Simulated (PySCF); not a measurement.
Isomers of C3H7N. Isolated molecules, 0 K electronic values unless said otherwise. One relaxed conformer stands for each flexible species; it need not be the lowest. Strings in code marks are SMILES.

These are PBE0-D3(BJ)/def2-TZVP in PySCF values and carry that method's errors. 

A: `C(=C)NC` (C–C–N–C torsion 152°)
B: `CC(C)=N`
C: `C=CCN`
D: `C(/N)=C/C`
E: `C(=N/C)/C`
F: `[H]/N=C\CC` (C–C–C–N torsion 122°)

Task: A design calls for the highest HOMO–LUMO gap in this set. Which member fits?

Result: B (7.64 eV); next is C (7.44 eV).
